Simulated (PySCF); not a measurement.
## MP2, SCS-MP2 and SOS-MP2 from spin components

System: C6H15Al (SMILES C[CH2][Al]([CH2]C)[CH2]C), singlet, at a GFN2-xTB geometry (such geometries of metal compounds can be far from the true shape). Level: PySCF with MP2/6-31G*. Sums are taken with unrounded values, so a last digit can differ.

Input for PySCF:
```python
from pyscf import gto, scf, mp

mol = gto.M(
    atom='''
Al    0.23254875   -0.09127216    0.17781867
C     1.60822037    0.29411525   -1.23879162
C     1.28366688    1.38923772   -2.26742086
H     1.87585448   -0.62020127   -1.79032132
H     2.53321401    0.57609625   -0.70786354
H     1.06813100    2.33432054   -1.77027088
H     0.41262384    1.11732709   -2.85999573
H     2.11890541    1.54863674   -2.95129636
C    -1.76368020   -0.03452995   -0.07842335
C    -2.25206622    0.36624641   -1.47916509
H    -2.21743853    0.64744823    0.65749449
H    -2.18599895   -1.02150165    0.16760771
H    -1.84026666   -0.30078311   -2.23581630
H    -1.93818296    1.38058695   -1.72020746
H    -3.34027682    0.32383459   -1.54743145
C     0.94484373   -0.58959003    1.99107131
C    -0.08642383   -1.31826703    2.86693314
H     1.30181723    0.29398901    2.54049732
H     1.83528786   -1.22749113    1.88612950
H    -0.38163133   -2.26093079    2.40736096
H    -0.98435636   -0.71320404    2.98806130
H     0.31181976   -1.53486371    3.85918757
''',
    basis='6-31g*',
    verbose=3,
)

mf = scf.RHF(mol)
mf.kernel()

pt = mp.MP2(mf)
pt.kernel()
print('E(MP2) = %.10f' % pt.e_tot)
```

It gave an SCF energy of -477.834183 Eh, a same-spin correlation energy of -0.197532 Eh and an opposite-spin one of -0.659799 Eh.

Q: Work out the MP2, SCS-MP2 (6/5 and 1/3) and SOS-MP2 (1.3 and 0) correlation and total energies.

A: MP2: -0.659799 + (-0.197532) = -0.857332 Eh, total -478.691515 Eh, as the program printed. SCS-MP2: 1.2 × (-0.659799) + (-0.197532)/3 = -0.857603 Eh, total -478.691787 Eh. SOS-MP2: 1.3 × (-0.659799) = -0.857739 Eh, total -478.691923 Eh. Opposite spins carry 77 % of the MP2 correlation; same-spin pairs are already kept apart by exchange.
